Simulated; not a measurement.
Consider the ligand exchange at the Si–Cl bond: `CS[SiH](F)Cl` + CH₃OH → `CO[SiH](F)SC` + HCl.

Program: an electronic-structure code. Geometries: PBE0-D4/def2-TZVP. ΔE: electronic, gas phase. CBS: MP2 limit from def2 TZ/QZ plus the TZ coupled-cluster correction, frozen cores. This one scheme is used for every species. Functionals use def2-TZVPP. B3LYP here is the variant with VWN-RPA as its local correlation; programs differ in this. Each species was taken in one conformer, which may not be the lowest.

`CS[SiH](F)Cl`:

```xyz
9

C     0.596    0.174    1.404
S     0.693   -1.150    0.160
Si   -0.441   -0.303   -1.386
F     0.249    1.007   -1.970
Cl   -2.282    0.304   -0.741
H     1.137   -0.190    2.276
H     1.071    1.084    1.042
H    -0.439    0.369    1.678
H    -0.584   -1.295   -2.465
```

CH₃OH:

```xyz
6

C    -0.099   -0.118    0.321
O    -0.253    0.237   -1.033
H    -1.071   -0.463    0.674
H     0.208    0.731    0.944
H     0.622   -0.934    0.460
H     0.592    0.547   -1.366
```

`CO[SiH](F)SC`:

```xyz
13

C     2.462   -0.503   -0.432
O     1.391   -0.106   -1.266
Si   -0.068    0.419   -0.809
F     0.026    1.809   -0.023
S    -0.950   -0.998    0.487
C    -2.352   -0.005    1.086
H     3.154   -1.096   -1.030
H     2.988    0.373   -0.044
H     2.113   -1.108    0.410
H    -0.843    0.689   -2.033
H    -2.908   -0.639    1.776
H    -2.002    0.881    1.613
H    -3.011    0.282    0.266
```

HCl:

Z-matrix (Å, degrees):
```
Cl
H 1 1.279
```

```csv
level,ΔE (kJ/mol),difference from CCSD(T)/CBS
r2SCAN-D4,-8.3,2.7
PBE0-D4,-3.8,7.2
ωB97X-V,-10.3,0.7
ωB97M-V,-9.5,1.5
B2PLYP,-11.8,-0.8
PBE,-0.3,10.7
r2SCAN,-7.4,3.6
PBE0,-2.2,8.8
B3LYP,-10.0,1.0
HF/def2-TZVPP,-16.1,-5.1
SCS-MP2/def2-TZVPP,-14.0,-3.0
CCSD/def2-TZVPP,-16.1,-5.1
MP2/def2-QZVPP,-9.5,1.5
HF/CBS(def2),-17.1,-6.1
MP2/CBS(def2),-7.4,3.6
CCSD/CBS(def2),-11.9,-0.9
CCSD(T)/CBS,-11.0,0
```

Largest T1 diagnostic among the species: 0.011.

CCSD(T)/CBS has its own doubt, a few kJ/mol and more with outer-core shells, so smaller differences from it don't rank the levels.

Wall times of runs on species here (2 to 13 atoms): PBE0-D4/def2-TZVPP single point (4 runs), 0.2 to 3.9 s each on 2 to 4 threads, plus one NVIDIA H100 GPU for one of the runs; wB97M-V/def2-TZVPP single point (4 runs), 0.8 to 15 s each on 2 to 4 threads, plus one NVIDIA H100 GPU for one of the runs; PBE0-D4/def2-TZVP relaxation (4 runs), 0.65 to 32 s each on 2 to 4 threads, plus one NVIDIA H100 GPU for one of the runs; CCSD(T)/def2-QZVPP single point (2 runs), 0.95 to 87 s each on 2 threads. They ran on AMD EPYC 7R13 or Arm Neoverse V1 (where recorded). Some hosts and some GPUs were shared, so the times are rough. The program was a development build.
